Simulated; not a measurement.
```xyz
11

Si   -0.840   -0.735    0.994
C    -0.481    0.097   -0.661
B     1.046    0.094   -0.910
S     2.164    1.394   -0.425
H    -0.296    0.090    2.105
H    -2.308   -0.881    1.180
H    -0.217   -2.084    1.052
H    -0.923    1.097   -0.606
H    -1.016   -0.489   -1.414
H     1.599   -0.844   -1.405
H     1.271    2.261    0.088
```

The species carries charge 0 and has multiplicity 1.

Question: List the ωB97M-V/def2-TZVPP orbital energies in eV. (An estimate is asked.)

Answer: The calculation gave: Occupied: -2426.94, -1807.01, -281.08, -220.95, -188.32, -164.06, -163.94, -163.92, -148.09, -102.20, -102.19, -102.19, -23.79, -22.46, -17.41, -16.43, -14.75, -14.14, -12.42, -12.01, -11.82, -11.65, -11.13, -10.16. Lowest empty: 0.97, 1.95, 2.47, 2.89, 2.94, 3.14, 3.54, 3.76.

Wall times of runs on this molecule (11 atoms): B97M-V/def2-TZVPP single point, 15 s; wB97M-V/def2-TZVPP single point, 19 s. They ran on 2 threads of Arm Neoverse V1. The hosts were shared, so the times are rough. The program was a development build.
